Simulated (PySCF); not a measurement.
The dipole of `FC1=CC[P@@H](=S)C1` from its density and from atomic charges.

Coordinates (GFN2-xTB, Å) and charges (e) from the PBE0/pcSseg-1 density (PySCF):

```tsv
atom	x	y	z	Mulliken	IAO	Hirshfeld	ESP-fitted
F1	-1.811	-1.945	0.418	-0.2638	-0.2615	-0.0810	-0.1992
C2	-0.843	-1.042	0.193	+0.2397	+0.2850	+0.0853	+0.2791
C3	0.420	-1.227	0.542	-0.1905	-0.2224	-0.0772	-0.3144
C4	1.353	-0.111	0.190	-0.3732	-0.4840	-0.1055	-0.0661
P5	0.220	1.313	-0.162	+0.4314	+0.9539	+0.3258	+0.0506
S6	0.724	2.657	-1.445	-0.3713	-0.5702	-0.3173	-0.3347
C7	-1.240	0.225	-0.498	-0.4149	-0.5169	-0.1166	-0.1831
H8	0.779	-2.118	1.029	+0.1219	+0.1722	+0.0583	+0.1709
H9	2.062	0.119	0.989	+0.1724	+0.1672	+0.0559	+0.1062
H10	1.931	-0.335	-0.715	+0.1852	+0.1716	+0.0521	+0.1100
H11	-0.074	1.752	1.137	+0.0890	-0.0514	+0.0026	+0.1101
H12	-1.346	0.079	-1.579	+0.1933	+0.1800	+0.0578	+0.1390
H13	-2.179	0.633	-0.117	+0.1809	+0.1765	+0.0597	+0.1316
```

Q: What dipole does each set of charges give (1 e·Å = 4.803 D), and what does the density give?

A: The full density gives (-0.09, -2.26, 2.06) D, 3.07 D in size; dipole vectors point from the negative to the positive end.

```
    scheme     μx     μy    μz  size (D)  share of the full size (%)  angle to the full dipole (°)
  Mulliken   0.86   0.06  1.79      1.99                          65                            55
       IAO   0.53  -0.99  2.48      2.72                          89                            29
 Hirshfeld  -0.29  -1.70  1.76      2.47                          80                             6
ESP-fitted  -0.09  -2.27  2.15      3.13                         102                             1
```

Q: Which set comes closest?

A: Length of the difference vector: ESP-fitted 0.08 D, Hirshfeld 0.67 D, IAO 1.48 D, Mulliken 2.52 D. Closest: ESP-fitted. ESP charges are fitted to the potential around the molecule, whose slowest-falling term is the dipole's. 

Q: What is left for the Hirshfeld atoms' own dipoles?

A: The Hirshfeld atoms' densities add up to the full density, so μ = Σ q r + Σ (atomic dipoles). The atomic dipoles sum to (-0.09, -2.26, 2.06) − (-0.29, -1.70, 1.76) = (0.20, -0.56, 0.30) D, 0.67 D in size.

Q: With the origin at the mean of the coordinates, (0.000, 0.000, -0.001) Å, which are the largest single terms, by size, of the ESP-fitted dipole along the direction of the full one?

A: S6 +4.75, C3 -1.90, H8 +1.84, F1 -1.70, C2 +1.24 D; all 13 atoms together +3.13 D. The single terms depend on the origin, their sum doesn't.

Q: Give the size of the full dipole in other units.

A: 3.07 D = 1.206 au = 0.638 e·Å = 10.22 × 10⁻³⁰ C·m.

Geometry: GFN2-xTB, one conformer, isolated molecule.

Timing: the PBE0/pcSseg-1 NMR shielding run behind this (13 atoms in its input) needed 72 s of wall time on one thread (processor not recorded).
